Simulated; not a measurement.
The cluster Si₄C₆, 10 atoms. Hardware: 4 threads of Arm Neoverse V2 on a shared host.

Correlated methods freeze 26 core orbitals.

How many basis functions does each of these runs have, and roughly what does it cost? RPA@PBE/def2-TZVP, charge 0 singlet, energy, from earlier orbitals; LC-ωPBE/def2-SVP, charge -1 doublet at the geometry of the charge 0 singlet, energy, from earlier orbitals; B3LYP-D4/6-31G, charge 0 singlet, energy; BLYP-D4/def2-TZVP, charge 0 singlet, energy, from earlier orbitals; PBE-D4/def2-SVP, charge 0 singlet, energy, from earlier orbitals; LC-ωPBE/def2-TZVPD, charge 0 singlet, energy, from earlier orbitals; PBE-D4/def2-TZVP, charge 0 triplet at the geometry of the charge 0 singlet, energy, from earlier orbitals; r2SCAN-D4/def2-TZVP, charge 0 singlet, energy, from earlier orbitals; HF/STO-3G, charge 0 singlet, energy; CCSD(T)/def2-SVP, charge 0 singlet, energy, from earlier orbitals; LC-ωPBE/def2-TZVP, charge 1 doublet at the geometry of the charge 0 singlet, energy, from earlier orbitals; HF/6-31G, charge 0 singlet, energy.

Other jobs shared the machine, so times can vary by a factor of up to 3. A dash marks memory too small to be measured apart from the calling script's.

```tsv
run	functions	fitting or Cholesky vectors	wall time	peak host memory (GiB)
HF/STO-3G, charge 0 singlet, energy	66	814	0.35 s	–
HF/6-31G, charge 0 singlet, energy	106	1322	0.9 s	–
B3LYP-D4/6-31G, charge 0 singlet, energy	106	1322	1.8 s	–
PBE-D4/def2-SVP, charge 0 singlet, energy, from earlier orbitals	156	1732	1.9 s	–
BLYP-D4/def2-TZVP, charge 0 singlet, energy, from earlier orbitals	334	2088	4.8 s	0.69
RPA@PBE/def2-TZVP, charge 0 singlet, energy, from earlier orbitals	334	2061	12 s	1.3
LC-ωPBE/def2-TZVPD, charge 0 singlet, energy, from earlier orbitals	394	2144	13 s	1.6
LC-ωPBE/def2-SVP, charge -1 doublet at the geometry of the charge 0 singlet, energy, from earlier orbitals	156	1732	13 s	0.9
r2SCAN-D4/def2-TZVP, charge 0 singlet, energy, from earlier orbitals	334	2088	17 s	1.6
PBE-D4/def2-TZVP, charge 0 triplet at the geometry of the charge 0 singlet, energy, from earlier orbitals	334	2088	24 s	1.8
CCSD(T)/def2-SVP, charge 0 singlet, energy, from earlier orbitals	156	1541	26 s	1.2
LC-ωPBE/def2-TZVP, charge 1 doublet at the geometry of the charge 0 singlet, energy, from earlier orbitals	334	2088	34 s	1.7
```
